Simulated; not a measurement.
The numbers below are computed, except where a source is named.
The technetium ion Tc4+, 39 electrons, occupied as [Ar] 3d10 4s1 4p6 4d3 5s1 (not the ground configuration).

Code: a radial shooting solver on a logarithmic mesh with Libxc functionals. Model: scalar-relativistic Kohn-Sham, SCAN, spin-polarised, spherical densities, finite nucleus; open shells are filled with parallel spins first (spin-orbit coupling, left out, can overturn this in heavy ions); meta-GGA in the generalised Kohn-Sham scheme; Fermi nuclear charge, rms radius 4.4112 fm.

Energy parts (eV):
total: -116467.430
kinetic: 120268.596
electron-nucleus: -278526.655
Hartree: 45253.356
exchange-correlation: -3462.727

Orbitals (lengths in bohr, moments of r in powers of bohr; <r^-3> diverges for s and p1/2; r(90%) holds 90 % of the orbital's charge):
orbital,occ.,eigenvalue (eV),<r^-3>,<r^2>,r(90%),<r>
1s up,1,-20971.71,-,0.001587,0.0614,0.03429
1s down,1,-20971.31,-,0.001587,0.0614,0.03429
2s up,1,-3056.016,-,0.02635,0.231,0.1495
2s down,1,-3055.144,-,0.02634,0.231,0.1495
2p up,3,-2738.015,2769,0.02077,0.212,0.1304
2p down,3,-2737.205,2770,0.02077,0.212,0.1304
3s up,1,-585.4471,-,0.1963,0.611,0.4140
3s down,1,-584.8502,-,0.1962,0.611,0.4140
3p up,3,-480.0548,470.7,0.2007,0.627,0.4154
3p down,3,-479.2995,470.1,0.2004,0.626,0.4152
3d up,5,-310.5286,62.78,0.1905,0.635,0.3984
3d down,5,-309.4044,62.80,0.1897,0.633,0.3979
4s up,1,-130.8921,-,1.204,1.49,1.034
4p up,3,-100.8260,75.94,1.432,1.64,1.123
4p down,3,-95.1240,75.87,1.435,1.64,1.124
4d up,3,-56.5758,7.237,2.205,2.09,1.379
5s up,1,-41.7967,-,6.087,3.31,2.337

The highest occupied level is 5s up at -41.797 eV. Spin moment in Bohr magnetons: 5. The density falls to 0.001 e/bohr^3 at r = 3.51 bohr. Summed over all electrons, <r^2> = 26.19 bohr^2, which gives a Langevin (diamagnetic) susceptibility term of -20.7 x 10^-6 cm^3/mol. The spin density at the nucleus is 195.4 e/bohr^3 (1s 1.0, 2s -0.5, 3s 2.0, 4s 159.4, 5s 33.5).

Empty levels of this run are not shown, since the potential may be unsettled where no density lies.

Time and hardware: the run behind this took 0.21 s of wall time on one thread (processor not recorded).
